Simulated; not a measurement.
`O[SiH](F)C[SiH3]` + `CBO` → `CB(O)[SiH3]` + `C[SiH](O)F`  (formal exchange of groups at the Si–C bond)

Computed with an electronic-structure code on PBE0-D4/def2-TZVP structures; ΔE is electronic, products minus reactants. CCSD(T)/CBS is the MP2 limit (def2-TZVPP, def2-QZVPP) plus CCSD(T) − MP2 in def2-TZVPP, frozen cores. Functionals use def2-TZVPP. B3LYP here is the variant with VWN-RPA as its local correlation; programs differ in this. Each species was taken in one conformer, which may not be the lowest.

```
             level  ΔE (kJ/mol)
           ωB97X-V         23.8
               PBE         12.2
             B3LYP         20.4
CCSD(T)/def2-TZVPP         25.4
     HF/def2-QZVPP         33.1
    MP2/def2-QZVPP         32.5
SCS-MP2/def2-QZVPP         31.8
      HF/CBS(def2)         33.2
```

Q: What does CCSD(T)/CBS give? (Estimate.)

A: the program gave: +25.9 kJ/mol. The listed levels differ from it by -2.1, -13.7, -5.5, -0.5, 7.2, 6.6, 5.9, 7.3 kJ/mol.

Largest T1 diagnostic among the species: 0.013.

From PBE to PBE0 (25 % exact exchange), in def2-TZVPP and without D4, ΔE moves by +5.4 kJ/mol.

CCSD(T)/CBS has its own doubt, a few kJ/mol and more with outer-core shells, so smaller differences from it don't rank the levels.

Wall times of runs on species here (8 to 12 atoms): PBE0-D4/def2-TZVPP single point (4 runs), 1.2 to 5.5 s each; CCSD(T)/def2-TZVPP single point (4 runs), 17 s to 4.9 min each. They ran on 2 to 4 threads of Arm Neoverse V1 or Intel Xeon Platinum 8259CL (where recorded). Some hosts were shared, so the times are rough. The program was a development build.
